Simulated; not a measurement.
Results of a calculation; reference values are marked as such.
Cm+, configuration [Rn] 5f7 7s2.

Level of theory: scalar-relativistic Kohn-Sham, PBE, spin-polarised, spherical densities, point nucleus; open shells are filled with parallel spins first (spin-orbit coupling, left out, can overturn this in heavy ions) (a radial shooting solver on a logarithmic mesh with Libxc functionals).

Energy parts (eV):
part                       energy
total                  -849695.35
kinetic                1020864.24
electron-nucleus      -2169797.23
Hartree                 313117.53
exchange-correlation    -13879.89

Orbitals (lengths in bohr, moments of r in powers of bohr):
orbital  occ.  eigenvalue (eV)   <1/r>      <r^2>
1s down     1        -128993.1   133.4  0.0002308
1s up       1        -128993.0   133.4  0.0002308
2s up       1        -24527.22   31.43   0.003430
2s down     1        -24527.20   31.43   0.003430
2p up       3        -20031.64   25.51   0.003149
2p down     3        -20031.61   25.51   0.003149
3s up       1        -6285.672   11.53    0.02200
3s down     1        -6284.846   11.53    0.02199
3p up       3        -5051.611   9.879    0.02405
3p down     3        -5050.739   9.880    0.02404
3d up       5        -4057.361   9.117    0.02010
3d down     5        -4056.678   9.118    0.02010
4s up       1        -1649.708   5.041     0.1006
4s down     1        -1649.178   5.040     0.1006
4p up       3        -1247.664   4.376     0.1190
4p down     3        -1247.229   4.376     0.1189
4d up       5        -869.5787   3.952     0.1291
4d down     5        -869.0945   3.952     0.1290
4f up       7        -477.8006   3.613     0.1250
4f down     7        -477.0140   3.613     0.1249
5s up       1        -382.7330   2.302     0.4207
5s down     1        -380.1251   2.310     0.4184
5p up       3        -256.3032   1.969     0.5396
5p down     3        -252.8852   1.978     0.5360
5d up       5        -130.2279   1.647     0.7371
5d down     5        -126.1012   1.655     0.7328
6s up       1         -65.3710  0.9911      1.995
6s down     1         -61.4531  0.9779      2.043
6p up       3         -34.7551  0.7808      3.088
6p down     3         -31.9222  0.7602      3.240
5f up       7         -16.0838   1.103      1.761
5f down     0         -12.0089   1.076      1.960
7s up       1         -10.7208  0.3646      13.20
7s down     1         -10.2162  0.3529      14.01

The highest occupied level is 7s down at -10.216 eV. The configuration is held as typed, so some empty levels lie below it. The density falls to 0.001 e/bohr^3 at r = 4.81 bohr.

Time and hardware: the run behind this took 0.42 s of wall time on one thread (processor not recorded).
